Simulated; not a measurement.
All-electron atom: Ni III in [Ar] 3d8.

Calculated with a radial shooting solver on a logarithmic mesh with Libxc functionals: scalar-relativistic Kohn-Sham, revPBE, spin-polarised, spherical densities, finite nucleus; open shells are filled with parallel spins first; Fermi nuclear charge, rms radius 3.7757 fm.

Energy parts (eV):
| part | energy |
|---|---|
| total | -41354.377 |
| kinetic | 41929.426 |
| electron-nucleus | -98747.300 |
| Hartree | 17178.557 |
| exchange-correlation | -1715.060 |

Orbitals (lengths in bohr, moments of r in powers of bohr; <r^-3> diverges for s and p1/2):
orbital,occ.,eigenvalue (eV),<r^-3>,<r>
1s up,1,-8232.464,-,0.05408
1s down,1,-8232.470,-,0.05408
2s up,1,-1001.631,-,0.2449
2s down,1,-1000.527,-,0.2448
2p up,3,-864.1937,623.8,0.2154
2p down,3,-863.3698,624.7,0.2152
3s up,1,-131.7333,-,0.7401
3s down,1,-129.4611,-,0.7414
3p up,3,-92.0172,79.29,0.7780
3p down,3,-89.7811,78.64,0.7804
3d up,5,-29.1713,7.206,0.9590
3d down,3,-27.0927,7.022,0.9810

The highest occupied level is 3d down at -27.093 eV. Summed over all electrons, <r^2> = 15.84 bohr^2, which gives a Langevin (diamagnetic) susceptibility term of -12.5 x 10^-6 cm^3/mol. The density falls to 0.001 e/bohr^3 at r = 2.97 bohr. The electron density at the nucleus is 1.978e+04 e/bohr^3 (large components only). The spin density at the nucleus is -0.647 e/bohr^3 (1s -0.016, 2s -1.380, 3s 0.750). Spin moment in Bohr magnetons: 2. For comparison, the ionisation energy in NIST's Atomic Spectra Database is 35.19 eV (measured). In exact Kohn-Sham theory the highest level is minus the ionisation energy, but local and semilocal functionals leave it too shallow, through self-interaction and a potential that decays too fast; potentials with the right tail come closer.

Cost: the calculation behind this took 0.2 s (wall time) on one thread (processor not recorded).
